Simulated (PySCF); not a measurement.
Compound: (MeGaAsH)3 ring, C3H12As3Ga3.
Bonds: Ga1–C2, Ga1–As3, Ga1–As9, As3–Ga4, Ga4–C5, Ga4–As6, As6–Ga7, Ga7–C8, Ga7–As9. Hydrogens: H10, H11, H12 on C2; H13 on As3; H14, H15, H16 on C5; H17 on As6; H18, H19, H20 on C8; H21 on As9.

Method used: PySCF, PBE0-D3(BJ)/def2-SVP geometry optimisation, gas phase.

Question: Give the optimised bond lengths and angles.

Answer: 
```json
{"bond": "Ga1–C2, Ga4–C5, Ga7–C8", "length (Å)": "1.973"}
{"bond": "Ga1–As3, As3–Ga4, Ga4–As6", "length (Å)": "2.429"}
{"bond": "Ga1–As9", "length (Å)": "2.434"}
{"bond": "C2–H10 and 8 like bonds", "length (Å)": "1.101"}
{"bond": "As3–H13, As6–H17, As9–H21", "length (Å)": "1.529"}
{"bond": "As6–Ga7, Ga7–As9", "length (Å)": "2.416"}
```

Bonds in one row agree within 0.01 Å and their mean is given. A selection of angles:
```json
{"angle": "C2–Ga1–As3", "degrees": "118.5"}
{"angle": "As3–Ga1–As9", "degrees": "121.3"}
{"angle": "Ga1–C2–H10", "degrees": "111.8"}
{"angle": "Ga1–C2–H11", "degrees": "109.6"}
{"angle": "H10–C2–H11", "degrees": "109.0"}
{"angle": "H11–C2–H12", "degrees": "107.7"}
{"angle": "Ga1–As3–Ga4", "degrees": "88.2"}
{"angle": "Ga1–As3–H13", "degrees": "93.5"}
{"angle": "As3–Ga4–As6", "degrees": "120.3"}
{"angle": "Ga4–C5–H14", "degrees": "108.3"}
{"angle": "Ga4–As6–Ga7", "degrees": "83.6"}
{"angle": "Ga4–As6–H17", "degrees": "87.4"}
{"angle": "Ga7–As6–H17", "degrees": "97.3"}
{"angle": "As6–Ga7–C8", "degrees": "116.0"}
{"angle": "As6–Ga7–As9", "degrees": "128.9"}
{"angle": "C8–Ga7–As9", "degrees": "114.3"}
```

Dihedral angles: C2–Ga1–As3–Ga4 107° (anticlinal); C2–Ga1–As9–Ga7 -164° (antiperiplanar); Ga1–As3–Ga4–C5 -101° (anticlinal); As3–Ga4–As6–Ga7 -23° (synperiplanar); Ga4–As6–Ga7–C8 95° (anticlinal); As6–Ga7–As9–Ga1 78° (synclinal).

Ga1 (gallium bonded to 2 As and C) is planar (angles 121.3°, 120.1° and 118.5°, sum 360.0°, 0.00 Å off the plane of its three neighbours). As3 (arsenic bonded to 2 Ga and H) is pyramidal (angles 94.3°, 93.5° and 88.2°, sum 276.0°, 1.09 Å off the plane of its three neighbours).

Point group: C1 (no symmetry element, even within 0.4 Å). Whether it is a minimum is left open (no frequencies). One conformer, not necessarily the lowest.

The PBE0-D3(BJ)/def2-SVP geometry optimisation behind this (21 atoms in its input) took 4.5 min on 2 threads of AMD EPYC 9R45, with a peak memory of 4 GiB. The host was shared, so the time is rough.
